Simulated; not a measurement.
Computed with an electronic-structure code on PBE0-D4/def2-TZVP structures; ΔE is electronic, products minus reactants. CCSD(T)/CBS adds triple-zeta CCSD(T) − MP2 to the extrapolated MP2 energy (def2 sets, frozen cores). Functionals use def2-TZVPP. B3LYP here is the variant with VWN-RPA as its local correlation; programs differ in this. One conformer a species, not always the lowest.

Reaction (redistribution): `CO[SiH2]BO` + `OB[CH2][AlH2]` → `CO[SiH2][BH][AlH2]` + `OBCO`

```
             level  ΔE (kJ/mol)  difference from CCSD(T)/CBS
            PBE-D4        277.5                         -9.1
         r2SCAN-D4        287.3                          0.7
           PBE0-D4        279.0                         -7.6
          B3LYP-D4        284.3                         -2.3
           ωB97X-V        280.5                         -6.1
           ωB97M-V        291.1                          4.5
            B2PLYP        291.5                          4.9
               PBE        277.0                         -9.6
            r2SCAN        287.2                          0.6
              PBE0        278.7                         -7.9
             B3LYP        283.5                         -3.1
     HF/def2-TZVPP        273.4                        -13.2
    MP2/def2-TZVPP        304.4                         17.8
SCS-MP2/def2-TZVPP        295.3                          8.7
   CCSD/def2-TZVPP        283.9                         -2.7
CCSD(T)/def2-TZVPP        287.3                          0.7
     HF/def2-QZVPP        273.5                        -13.1
    MP2/def2-QZVPP        304.0                         17.4
SCS-MP2/def2-QZVPP        295.1                          8.5
      HF/CBS(def2)        273.5                        -13.1
     MP2/CBS(def2)        303.7                         17.1
    CCSD/CBS(def2)        283.2                         -3.4
       CCSD(T)/CBS        286.6                            0
```

Largest T1 diagnostic among the species: 0.013.

In def2-TZVPP, CCSD(T) changes the Hartree–Fock value by +13.8 kJ/mol (the triples alone add +3.4 kJ/mol) and MP2 changes it by +31.0 kJ/mol.

CCSD(T)/CBS has its own doubt, a few kJ/mol and more with outer-core shells, so smaller differences from it don't rank the levels.

Wall times of runs on species here (9 to 13 atoms): PBE-D4/def2-TZVPP single point (4 runs), 1.9 to 3.5 s each; B3LYP-D4/def2-TZVPP single point (4 runs), 2.6 to 6 s each; wB97X-V/def2-TZVPP single point (4 runs), 6 to 11 s each; wB97M-V/def2-TZVPP single point (4 runs), 7.5 to 15 s each; PBE0-D4/def2-TZVP relaxation (4 runs), 34 to 91 s each; CCSD(T)/def2-TZVPP single point (4 runs), 48 s to 3.2 min each. They ran on 2 to 4 threads of Arm Neoverse V1 or Arm Neoverse V2. The hosts were shared, and the program was a development build.
